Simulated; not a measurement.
Removal energies from the seaborgium ion Sg5+, [Rn] 5f14 6d1, by Delta-SCF beside the eigenvalue of the level emptied. All-electron calculation, scalar-relativistic Kohn-Sham, LDA (Slater exchange, Perdew-Wang correlation), spin-polarised, spherical densities, finite nucleus; Fermi nuclear charge, rms radius of each element as measured or else 0.836 A^(1/3) + 0.57 fm. Program: a radial shooting solver on a logarithmic mesh with Libxc functionals. Open shells are filled with parallel spins first.

| removed from | final configuration | Delta-SCF (eV) | -eigenvalue (eV) |
|---|---|---|---|
| 6d | [Rn] 5f14 | 58.778 | 52.802 |
| 5f | [Rn] 5f13 6d1 | 94.819 | 84.520 |
| 6p | [Hg] 5f14 6p5 6d1 | 101.37 | 93.745 |
| 6s | [Xe] 4f14 5d10 5f14 6s1 6p6 6d1 | 154.13 | 145.31 |

Cost: 5 timed runs behind this needed 0.43 to 0.45 s of wall time each (median 0.43 s), on one thread (processor not recorded).
